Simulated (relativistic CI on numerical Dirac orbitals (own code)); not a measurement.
**Calculated levels, Rn⁵²⁺**

Computed by Dirac-Coulomb-Breit CI, KLI orbitals optimised for each configuration, a model potential for QED, unscaled Slater integrals (own radial code, finite nucleus).

Configuration list (outside the closed core [Ar] 3d10): 4s2 4p4, 4s 4p5, 4s2 4p3 4d, 4p6, 4s2 4p3 4f, 4s 4p4 4d, 4s 4p4 4f, 4p5 4d, 4s2 4p2 4d 4f, 4s 4p3 4d2, 4p5 4f, 4s 4p3 4f2, 4p4 4d 4f, 4s2 4p3 5s, 4p5 5s, 4s2 4p2 4f 5s, 4s2 4p3 5p, 4s 4p3 4d 5s, 4s2 4p3 5d, 4s 4p4 5s, 4s2 4p3 5f, 4s 4p4 5p, 4s2 4p3 5g, 4p4 4f 5s, 4s 4p4 5d, 4s 4p4 5f, 4s2 4p3 6s, 4s2 4p2 4d2, 4s2 4p 4d3, 4s2 4p 4d2 4f, 4s 4p2 4d3, 4s 4p2 4d2 4f, 4s2 4p 4d2 5s, 4s2 4p2 4f2, 4s2 4p 4d 4f2, 4s2 4p 4f3, 4s 4p2 4d 4f2, 4s 4p2 4f3, 4s2 4p 4f2 5s, 4s2 4p2 5s2, 4s2 4p 4d 5s2, 4s2 4p 4f 5s2, 4s 4p2 4d 5s2, 4s 4p2 4f 5s2. Double excitations out of closed p, d and f shells are left out; levels of such configurations are missing from the list, as are those of other unlisted configurations, and high levels can miss mixing partners. These lack a partner that the ground configuration has and come out too high: 4s2 4p3 5p, 4s2 4p3 5d, 4s 4p4 5s, 4s2 4p3 5f, 4s 4p4 5p.

The lowest level is 4s2 4p4 3P_2, with 68 % of that term; Hund's rules for 4s2 4p4 give 3P with J = 2, in agreement.

```csv
No.,Configuration,Term,J,E (eV),%,Lifetime (s)
1,4s2 4p4,3P,2,0.000,68,
2,4s2 4p4,1S,0,11.278,64,1.15e-01
3,4p3(2P°) 4d,3D°,2,196.450,32,4.79e-11
4,4p3(2P°) 4d,3P°,0,200.242,62,2.93e-01
5,4p3(2P°) 4d,3D°,1,201.034,33,2.07e-11
6,4p3(2P°) 4d,3F°,3,201.575,28,3.27e-10
7,4s2 4p4,3P,1,209.341,99,1.00e-08
8,4s2 4p4,1D,2,214.878,68,1.95e-08
9,4p3(2P°) 4d,3F°,4,242.696,50,2.23e-06
10,4p3(2D°) 4d,3D°,2,247.257,33,3.79e-12
11,4p3(2P°) 4d,3D°,3,261.046,42,1.03e-12
12,4p3(4S°) 4d,3D°,1,265.877,35,1.67e-12
13,4s 4p5,3P°,2,344.999,91,9.26e-13
14,4s 4p5,1P°,1,360.875,51,5.20e-13
15,4p2(1S) 4d2(3F),3F,2,399.396,40,1.58e-11
16,4p3(2D°) 4d,3F°,2,400.000,44,6.94e-11
17,4p3(2D°) 4d,3D°,1,400.139,45,5.42e-12
18,4p3(4S°) 4d,5D°,0,400.820,53,2.70e-11
19,4p3(2D°) 4d,3G°,3,404.931,33,1.91e-11
20,4p3(2D°) 4d,3G°,4,409.894,50,5.30e-08
21,4p2(3P) 4d2(1S),3P,0,411.518,58,1.22e-11
22,4p3(2P°) 4d,3F°,2,417.019,66,4.72e-12
23,4p3(2D°) 4d,3D°,3,428.485,42,2.33e-13
24,4s2 4p4,3P,0,428.595,63,2.52e-09
25,4p3(2D°) 4d,3P°,2,430.210,33,2.02e-13
26,4p3(2D°) 4d,3S°,1,432.030,37,1.77e-13
27,4p3(2P°) 4d,3D°,1,441.041,44,1.99e-13
28,4p3(2D°) 4d,3D°,3,444.347,53,2.19e-11
29,4p3(4S°) 4d,5D°,4,444.576,52,1.28e-08
30,4p2(1S) 4d2(3F),3F,3,449.319,30,2.85e-12
31,4p3(2D°) 4d,3F°,4,451.944,70,4.87e-08
32,4p2(1S) 4d2(1G),1G,4,452.958,21,4.93e-12
33,4p3(2D°) 4d,3G°,5,453.972,99,5.20e-08
34,4p3(4S°) 4d,3D°,1,454.089,42,4.26e-12
35,4p2(1S) 4d2(3P),3P,2,454.502,21,2.25e-12
36,4p3(2D°) 4d,1S°,0,454.878,51,6.29e-12
37,4p2(1S) 4d2(3P),3P,1,457.542,36,1.88e-12
38,4p3(2P°) 4d,3D°,2,463.917,43,7.83e-11
39,4p3(2P°) 4d,1F°,3,468.105,36,6.80e-10
40,4p3(2D°) 4f,3G,3,473.281,30,2.12e-12
41,4p3(4S°) 4d,3D°,2,473.587,45,9.76e-13
42,4p3(2D°) 4d,3S°,1,475.055,36,7.82e-13
43,4p3(2P°) 4f,3F,2,477.765,36,2.32e-12
44,4p3(2D°) 4d,1F°,3,479.795,46,7.67e-13
45,4p3(2P°) 4f,3D,1,480.155,55,2.62e-12
46,4p3(2P°) 4f,3F,4,481.721,26,1.89e-12
47,4p3(2D°) 4d,3P°,2,481.774,43,5.59e-13
48,4p3(4S°) 4f,3F,4,490.307,21,1.89e-12
49,4p3(2P°) 4f,3D,3,490.710,32,3.39e-12
50,4p3(2P°) 4f,3G,5,491.092,50,2.86e-12
51,4p3(2P°) 4f,3D,2,498.195,21,2.46e-12
52,4p2(3P) 4d2(1D),3F,2,514.522,16,1.05e-12
53,4p2(1S) 4d2(3F),3F,4,514.650,14,8.10e-13
54,4p2(3P) 4d2(1S),3P,0,521.995,59,1.05e-12
55,4s 4p4(3P)<4P> 4d,5D,2,532.166,36,2.48e-12
56,4s 4p4(3P)<4P> 4d,5P,1,534.722,36,1.85e-12
57,4s 4p4(3P)<4P> 4d,5D,3,537.526,37,1.81e-12
58,4s 4p4(3P)<4P> 4d,3F,4,544.603,34,1.11e-12
59,4s 4p4(1S)<2S> 4d,3D,1,552.128,59,8.11e-13
60,4s 4p5,3P°,0,557.468,86,5.30e-13
61,4s 4p4(3P)<2P> 4d,3P,0,557.903,65,6.90e-13
62,4s 4p4(1S)<2S> 4d,3D,2,561.064,43,8.48e-13
63,4s 4p4(1D)<2D> 4d,3G,3,564.742,30,3.80e-13
64,4s 4p4(1S)<2S> 4d,3D,1,564.768,38,5.07e-13
65,4s 4p4(3P)<2P> 4d,3D,2,565.554,27,4.08e-13
66,4s 4p5,3P°,1,571.453,53,3.24e-13
67,4s 4p4(3P)<4P> 4d,5F,5,576.731,68,2.32e-12
68,4s 4p4(3P)<4P> 4d,3F,4,579.350,44,1.66e-12
69,4s 4p4(3P)<4P> 4d,3P,0,593.335,58,1.33e-12
70,4s 4p4(3P)<4P> 4d,3P,1,594.618,43,9.06e-13
```

Energies count from the lowest computed level; ° marks odd parity; lifetimes are radiative, by E1, M1, E2, M2, E3 decay to levels of this space only. Percentages are summed over parent terms; the parents shown are those of the largest component, closed shells are left out there, and <> holds an intermediate term.

The mean weight of the leading LS term, summed over parents, in these 70 levels is 46 %, and that of the leading jj configuration (from the same eigenvectors) 91 %, so jj coupling describes them better and the LS labels are nominal.

At this charge energies of transitions that change n are usually good to better than 1 %, and those within a shell (Δn = 0) to a few per cent.

LS names give the leading component of a level, which can be under half, so a name can repeat, a term be missing and a line seem to break the LS rules.

The run behind this took 16 s of wall time on one thread of Intel Xeon 6975P-C (Granite Rapids). The host was shared, so the time is rough.
